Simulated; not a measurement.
Reactions of CH$_{7}$FGe$_{2}$ (`[CH3][GeH]([F])[GeH3]`).

Program: an electronic-structure code. Geometries: PBE0-D4/def2-TZVP. ΔE: electronic, gas phase. CCSD(T)/CBS is the MP2 limit (def2-TZVPP, def2-QZVPP) plus CCSD(T) − MP2 in def2-TZVPP, frozen cores. This one scheme is used for every species, atoms too. DFT in def2-TZVPP. B3LYP here is the variant with VWN-RPA as its local correlation; programs differ in this. Open shells (•) are unrestricted, without spin–orbit coupling. Spin–orbit coupling would lower the free atoms: a little for C, F; clearly for Ge. Elements past krypton have def2 core potentials. For Ge, In outer-core shells are correlated without core-valence functions, so the limit isn't a true one: a few kJ/mol of doubt a bond, and 10 to 20 or more in all where bonds break to atoms. Scalar relativity is left out up to krypton. One conformer a species, not always the lowest.

```csv
reaction,ωB97X-V (kJ/mol),B3LYP-D4 (kJ/mol),CCSD/CBS(def2) (kJ/mol),MP2/CBS(def2) (kJ/mol),CCSD(T)/CBS(def2) (kJ/mol)
`[CH3][GeH]([F])[GeH3]` → `[F][GeH2][CH2][GeH3]`,40,47,37,34,37
`[CH3][GeH]([F])[GeH3]` → `[CH3][GeH2][F]` + `[GeH2]`,201,185,192,212,198
`[CH3][GeH]([F])[GeH3]` + `[OH][In]([Cl])[Cl]` → `[CH3][GeH]([OH])[F]` + `[Cl][In]([Cl])[GeH3]`,-72,-74,-74,-75,-71
`[CH3][GeH]([F])[GeH3]` + `BO[SiH2]F` → `F[SiH2][O][GeH3]` + `[BH2][GeH]([CH3])[F]`,134,143,135,139,136
`[CH3][GeH]([F])[GeH3]` → C• + F• + 2 Ge• + 7 H•,3492,3451,3449,3489,3489
`[CH3][GeH]([F])[GeH3]` → `[CH3][Ge][F]` + GeH₄,136,116,129,142,131
`[CH3][GeH]([F])[GeH3]` → `[CH3][GeH3]` + `[F][GeH]`,156,137,150,165,153
`[CH3][GeH]([F])[GeH3]` + NH₃ → `[CH3][GeH]([NH2])[F]` + GeH₄,-2,5,1,0,1
`[CH3][GeH]([F])[GeH3]` + `BN` → `B[NH][GeH]([CH3])[F]` + GeH₄,5,12,5,4,5
`[CH3][GeH]([F])[GeH3]` + `CO[SiH2]S` → `CO[SiH2][S][GeH3]` + `[CH3][GeH2][F]`,-26,-23,-25,-32,-26
```

Largest T1 diagnostic: 0.014, for `[OH][In]([Cl])[Cl]`.

Wall times of runs on species here (3 to 13 atoms): PBE0-D4/def2-TZVPP single point (20 runs), 0.46 to 6 s each on 2 to 4 threads, plus one NVIDIA H100 GPU for one of the runs; PBE0-D4/def2-TZVP vibrational analysis (16 runs), 3 s to 4.8 min each on 2 to 4 threads, plus one NVIDIA H100 GPU for one of the runs. They ran on various AMD EPYC and Arm Neoverse processors (where recorded). Some hosts and some GPUs were shared, so the times are rough. The program was a development build.
